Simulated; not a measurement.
Values are calculated unless marked as measured or tabulated.
Kinetic energies: the exact non-interacting value of the Kohn-Sham orbitals and orbital-free approximations, in hartree. Species: Si3+ [Ne] 3s1; Sr+ [Kr] 5s1; Be+ [He] 2s1. Code: a radial shooting solver on a logarithmic mesh with Libxc functionals. Model: non-relativistic Kohn-Sham, r2SCAN, spin-polarised, spherical densities, point nucleus; meta-GGA in the generalised Kohn-Sham scheme. Every spin shell is full or empty, so the densities are truly spherical. Functionals are evaluated on that one density, not self-consistently.

functional         Si3+      Sr+      Be+
exact           286.874  3131.53  14.2814
Thomas-Fermi     265.35   2951.6   12.866
von Weizsacker   183.31   1426.5   13.704
TF + vW          448.65   4378.0   26.570
TF + vW/9        285.71   3110.1   14.389
TF + vW/5        302.01   3236.8   15.607
LC94             287.56   3133.8   14.358
APBEK            287.92   3136.1   14.351
revAPBEK         289.06   3142.6   14.472
Pearson          282.07   3100.0   13.734
LKT              381.03   3800.8   22.426
PG1              363.72   3660.0   21.368
DePristo-Kress   287.31   3130.1   14.281
Ernzerhof        287.90   3120.4   14.792

Timing: 3 timed runs behind this took 0.16 to 0.3 s of wall time each, on one thread (processor not recorded).
